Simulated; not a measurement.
All-electron atom: Bk in [Rn] 5f9 7s2 (the NIST ground configuration). Method: scalar-relativistic Kohn-Sham, LDA (Slater exchange, Perdew-Wang correlation), spin-polarised, spherical densities, finite nucleus; open shells are filled with parallel spins first (spin-orbit coupling, left out, can overturn this in heavy ions); Fermi nuclear charge, rms radius 5.82 fm (estimated from 0.836 A^(1/3) + 0.57 fm); hard spherical wall at 8 bohr; computed with a radial shooting solver on a logarithmic mesh with Libxc functionals.

Normalised radial functions P(r) = r R(r), r in bohr:

r	6s down	6p up
0.001756	0.1079	0.0065
0.002793	0.1300	0.0133
0.004407	0.1412	0.0265
0.006953	0.1250	0.0507
0.01106	0.0574	0.0912
0.01745	-0.0668	0.1424
0.02775	-0.1933	0.1707
0.04378	-0.1580	0.0972
0.06963	0.1330	-0.1166
0.1099	0.2745	-0.2260
0.1733	-0.1929	0.0973
0.2757	-0.2897	0.2972
0.4349	0.5102	-0.2956
0.6917	0.0407	-0.2916
1.091	-1.0051	0.6579
1.736	-0.6975	0.8419
2.739	-0.1453	0.3431
4.321	-0.0081	0.0522
6.872	-0.0001	0.0019

6s down: eigenvalue -52.573 eV, 5 radial nodes at r = 0.0140, 0.0581, 0.150, 0.328, 0.702 bohr, <r> = 1.33 bohr, 90 % of the charge inside 1.90 bohr. 6p up: eigenvalue -24.190 eV, 4 radial nodes at r = 0.0554, 0.157, 0.359, 0.803 bohr, <r> = 1.68 bohr, 90 % of the charge inside 2.44 bohr.

The calculation behind this needed 0.33 s (wall time) on one thread (processor not recorded).
